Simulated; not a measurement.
Saddle point of C2H7BClN, singlet (C₂H₇BClN ([CH3][NH][B]([CH3])[Cl]) → CH₂BCl ([CH2][B][Cl]) + CH₅N ([CH3][NH2]) (still joined by a long B–N bond); bonds formed: N2–H5; bonds broken: C4–H5; bonds weakened to dative contacts: B1–N2), PBE0-D4/def2-TZVP structure:

```xyz
12
angstrom
B -0.3832 0.9500 0.3656
N 0.7493 -0.0774 0.1734
C 0.5142 -1.4993 0.3877
C -1.0482 1.1195 -0.9207
H 0.3896 0.6375 -0.8857
Cl -0.3825 1.9708 1.8101
H 1.6284 0.2350 0.5644
H 0.3375 -1.7237 1.4453
H 1.3655 -2.0855 0.0379
H -0.3665 -1.8039 -0.1779
H -1.6413 1.9885 -1.1822
H -1.1627 0.2886 -1.6178
```

Energies are electronic, without zero-point energy. Barriers and step energies count from the start structure reached by relaxing down the imaginary mode; all methods use the PBE0-D4 structures, on which another method's saddle can fall below an end. Program: an electronic-structure code. Basis: def2-TZVPP, with def2-QZVPP for the basis limit. Cores are frozen in the correlated methods. B3LYP uses VWN-RPA correlation. Extrapolation: Hartree–Fock as exp(−7.88 √X), correlation as X^−2.97.

```json
{"method": "SPW92", "barrier (kcal/mol)": "?", "step energy (kcal/mol)": "44.85"}
{"method": "PBE-D4", "barrier (kcal/mol)": "71.72", "step energy (kcal/mol)": "45.45"}
{"method": "BLYP-D4", "barrier (kcal/mol)": "?", "step energy (kcal/mol)": "45.57"}
{"method": "r2SCAN-D4", "barrier (kcal/mol)": "75.80", "step energy (kcal/mol)": "47.00"}
{"method": "B97M-V", "barrier (kcal/mol)": "79.15", "step energy (kcal/mol)": "48.02"}
{"method": "PBE0-D4", "barrier (kcal/mol)": "76.39", "step energy (kcal/mol)": "47.09"}
{"method": "B3LYP-D4", "barrier (kcal/mol)": "?", "step energy (kcal/mol)": "47.06"}
{"method": "r2SCAN0-D4", "barrier (kcal/mol)": "78.79", "step energy (kcal/mol)": "47.98"}
{"method": "BHLYP-D4", "barrier (kcal/mol)": "84.40", "step energy (kcal/mol)": "49.03"}
{"method": "CAM-B3LYP-D4", "barrier (kcal/mol)": "80.46", "step energy (kcal/mol)": "48.21"}
{"method": "wB97X-V", "barrier (kcal/mol)": "80.39", "step energy (kcal/mol)": "48.48"}
{"method": "wB97M-V", "barrier (kcal/mol)": "78.76", "step energy (kcal/mol)": "46.97"}
{"method": "B2PLYP", "barrier (kcal/mol)": "79.44", "step energy (kcal/mol)": "47.20"}
{"method": "PBE-QIDH", "barrier (kcal/mol)": "79.34", "step energy (kcal/mol)": "47.76"}
{"method": "RPA on PBE", "barrier (kcal/mol)": "78.43", "step energy (kcal/mol)": "45.37"}
{"method": "HF", "barrier (kcal/mol)": "93.98", "step energy (kcal/mol)": "52.03"}
{"method": "MP2", "barrier (kcal/mol)": "77.79", "step energy (kcal/mol)": "46.01"}
{"method": "CCSD", "barrier (kcal/mol)": "82.25", "step energy (kcal/mol)": "46.92"}
{"method": "CCSD(T)", "barrier (kcal/mol)": "79.47", "step energy (kcal/mol)": "45.75"}
```

Task: Fill in the withheld barriers. (Judge from chemistry; the value comes from the calculation.)

Result: Computed: SPW92 68.33; B3LYP-D4 78.66; BLYP-D4 75.04 kcal/mol. Each is the energy of the saddle less that of the start structure, by the same method.

For comparison, the barrier by CCSD(T) at an estimated basis limit (MP2 extrapolated from triple and quadruple zeta, plus CCSD(T) − MP2 in triple zeta) is 79.29 kcal/mol.

No T1 diagnostic of these runs exceeds 0.012.

Labels in which every atom is bracketed show which atoms are joined, not bond orders.

For scale, one of the runs: CCSD(T)/def2-TZVPP, 264 basis functions, launched by `dft run in.yaml --threads 8 --pin off --events-out ev --progress --plain --max-ram 19148MiB`. Time: 26 s of wall clock on 8 CPU threads of an Intel Xeon 6975P-C; the host was shared. Peak host memory: 7.1 GiB.
